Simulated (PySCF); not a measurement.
Bonds (- single, = double, # triple, : aromatic): C1=C2 1.330 Å, C2-C3 1.450 Å, C3=C4 1.352 Å, C4-Si5 1.878 Å, Si5-F6 1.617 Å, Si5-C7 1.884 Å, C7=C8 1.336 Å, C8-C3 1.472 Å. C1 carries H9, H10; C2 carries H11; C4 carries H12; Si5 carries H13; C7 carries H14; C8 carries H15. Stereochemistry as in C=CC1=C[Si@H](F)C=C1. H9 is cis to C3; H10 is trans to C3.

Non-relativistic Hamiltonian, one computed conformer, gas phase. Structure optimised with GFN2-xTB; NMR shieldings at PBE0/pcSseg-1/GIAO; PySCF.

Referencing at the same level of theory: TMS for ¹³C (σref 186.93).

Problem. Do the ¹³C shifts follow the atomic charges (in e)? Tabulate both.

Solution. 
| atoms | hybridisation | δ (ppm) | σ para (ppm) | Hirshfeld | IAO | Mulliken | ESP-fitted |
| --- | --- | --- | --- | --- | --- | --- | --- |
| C3 | sp2 | 163.9 | -237 | +0.01 | +0.03 | -0.25 | +0.26 |
| C8 | sp2 | 152.9 | -219 | -0.03 | -0.12 | -0.04 | -0.07 |
| C2 | sp2 | 143.3 | -207 | -0.04 | -0.14 | -0.10 | -0.21 |
| C7 | sp2 | 134.3 | -209 | -0.15 | -0.46 | -0.38 | -0.52 |
| C4 | sp2 | 131.0 | -202 | -0.15 | -0.48 | -0.35 | -0.59 |
| C1 | sp2 | 123.7 | -193 | -0.09 | -0.30 | -0.12 | -0.38 |

Correlation coefficients of δ with charge over these carbons: Hirshfeld +0.81, IAO +0.84, Mulliken +0.22, ESP-fitted +0.91; with the paramagnetic shielding -0.96. With so few points these coefficients are fragile. Charge is one influence among several: hybridisation and low-lying excitations act through the paramagnetic term.

Shifts are as computed. Against solution values, carbons near 30 ppm lie about +3 ppm off and those near 130 ppm about +5 ppm. Of 1211 compounds with measured shifts, 218 miss one by over three times the rms of a fit or turn the order of signals round; such compounds aren't used in these exercises.

Run time: the PBE0/pcSseg-1 NMR shielding run behind this (15 atoms in its input) took 50 s (wall time) on one thread of Arm Neoverse N1, with a peak memory of 0.81 GiB. The host was shared with other jobs.
